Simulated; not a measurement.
Results of a calculation; reference values are marked as such.
All-electron atom: Ag2+ in [Kr] 4d9. Code: a radial shooting solver on a logarithmic mesh with Libxc functionals. Model: Dirac Kohn-Sham, exchange-only LDA, spin-unpolarised, spherical densities, finite nucleus; open shells fill j = l - 1/2 first; Fermi nuclear charge, rms radius 4.5454 fm.

Normalised radial functions P(r) = r R(r) (large component), r in bohr:

r          3d3/2   3d5/2    4d5/2
0.003535  0.0002  0.0001   0.0000
0.004603  0.0004  0.0003   0.0001
0.005994  0.0008  0.0006   0.0002
0.007805  0.0015  0.0012   0.0004
0.01024   0.0032  0.0026   0.0009
0.01334   0.0064  0.0055   0.0019
0.01737   0.0129  0.0114   0.0039
0.02262   0.0256  0.0233   0.0079
0.02945   0.0499  0.0462   0.0158
0.03866   0.0968  0.0910   0.0310
0.05034   0.1780  0.1693   0.0575
0.06555   0.3134  0.3010   0.1019
0.08535   0.5225  0.5061   0.1700
0.112     0.8233  0.8034   0.2660
0.1459    1.1741  1.1532   0.3714
0.1899    1.5091  1.4911   0.4545
0.2473    1.7111  1.7008   0.4592
0.3246    1.6658  1.6662   0.3215
0.4227    1.3557  1.3648   0.0303
0.5505    0.8913  0.9039  -0.3590
0.7168    0.4519  0.4623  -0.7177
0.9408    0.1607  0.1661  -0.9126
1.225     0.0395  0.0414  -0.8839
1.595     0.0060  0.0064  -0.7007
2.077     0.0005  0.0005  -0.4614
2.726     0.0000  0.0000  -0.2410
3.55      0.0000  0.0000  -0.0981
4.623     0.0000  0.0000  -0.0283

3d3/2: eigenvalue -383.11 eV, 0 radial nodes, <r> = 0.344 bohr, 90 % of the charge inside 0.545 bohr. 3d5/2: eigenvalue -376.88 eV, 0 radial nodes, <r> = 0.348 bohr, 90 % of the charge inside 0.550 bohr. 4d5/2: eigenvalue -27.316 eV, 1 radial node at r = 0.432 bohr, <r> = 1.33 bohr, 90 % of the charge inside 2.10 bohr.

Run time: the calculation behind this took 0.1 s (wall time) on one thread (processor not recorded).
